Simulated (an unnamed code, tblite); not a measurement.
Removing and adding an electron: trans-NiH2(CO)2 (C₂H₂NiO₂). Total charge 0; singlet. Geometry: PBE-D4/def2-SVP. The unnamed code, gas phase; energy differences of separate SCF runs; the oxidised species was run as a doublet alone; the reduced species was run as a doublet alone.

```xyz
7

Ni    0.001   -0.001    0.009
H    -0.742    1.313   -0.025
C    -1.526   -0.863    0.000
O    -2.531   -1.430   -0.012
H     0.743   -1.316    0.044
C     1.526    0.863   -0.002
O     2.529    1.433   -0.014
```

The xTB rows come from tblite. Correlated methods freeze 9 core orbitals; core or outer-core shells of Ni are correlated, in sets that lack core-valence functions. HOMO above LUMO, or a gap near zero within one spin, warns that the state may not be the lowest or that an electron is smeared out.

Problem. Estimate orbital energies and vertical ionisation energies and electron affinities at: GFN1-xTB; GFN2-xTB; PBE-D4/def2-TZVP; PBE-D4/def2-TZVPD; revPBE-D4/def2-TZVP; r2SCAN-D4/def2-TZVP; r2SCAN-D4/def2-TZVPD; r2SCANh-D4/def2-TZVP; PBE0-D4/def2-TZVP; PBE0-D4/def2-TZVPD; r2SCAN0-D4/def2-TZVP; CAM-B3LYP-D4/def2-TZVP; B2PLYP/def2-TZVP.

Solution. 
```
                 level  −HOMO (eV)  vertical IE (eV)  −LUMO (eV)  vertical EA (eV)  HOMO–LUMO gap (eV)  IE − EA (eV)                                     remarks
              GFN1-xTB       11.91             15.68        9.87              6.59                2.04          9.09                                           –
              GFN2-xTB       11.32             14.87        9.50              6.44                1.82          8.43                                           –
      PBE-D4/def2-TZVP        6.23              9.96        3.68                 –                2.56             –  gap within one spin near zero (+1 doublet)
     PBE-D4/def2-TZVPD        6.27                 –        3.77              1.09                2.50             –                HOMO above zero (-1 doublet)
   revPBE-D4/def2-TZVP        6.14              9.92        3.57                 –                2.57             –  gap within one spin near zero (+1 doublet)
   r2SCAN-D4/def2-TZVP        6.41              9.78        3.58                 –                2.83             –                                           –
  r2SCAN-D4/def2-TZVPD        6.43                 –        3.65              1.13                2.78             –                HOMO above zero (-1 doublet)
  r2SCANh-D4/def2-TZVP        7.15              9.59        3.21                 –                3.93             –                                           –
     PBE0-D4/def2-TZVP        8.02              9.51        2.72                 –                5.31             –                                           –
    PBE0-D4/def2-TZVPD        8.06                 –        2.83              1.02                5.22             –                HOMO above zero (-1 doublet)
  r2SCAN0-D4/def2-TZVP        8.22              9.30        2.67                 –                5.56             –                                           –
CAM-B3LYP-D4/def2-TZVP        9.28              9.70        1.62                 –                7.66             –                                           –
      B2PLYP/def2-TZVP           –             10.10           –                 –                   –             –    test for broken spin undecided (singlet)
```

   A HOMO above zero means that the electron is unbound at that level or that self-interaction error raises the level; the energy of removing that electron tells which. Raw xTB energy differences between charge states are shifted by several eV; the methods need an empirical correction for them.

Run times (inputs of 7 atoms), wall time on Intel Xeon Platinum 8375C: PBE-D4/def2-TZVP single point in the unnamed code (2 runs), 3.8 to 6.5 s each on 2 threads; r2SCAN-D4/def2-TZVP single point in the unnamed code (2 runs), 7.5 to 9 s each on 2 threads; r2SCAN-D4/def2-TZVPD single point in the unnamed code (2 runs), 8.5 to 15 s each on 2 threads; PBE0-D4/def2-TZVP single point in the unnamed code (2 runs), 6 to 21 s each on 2 threads; r2SCANh-D4/def2-TZVP single point in the unnamed code (2 runs), 6.5 to 26 s each on 2 threads. Each time covers all that its run computed. The hosts were shared, and the unnamed code was a development build.
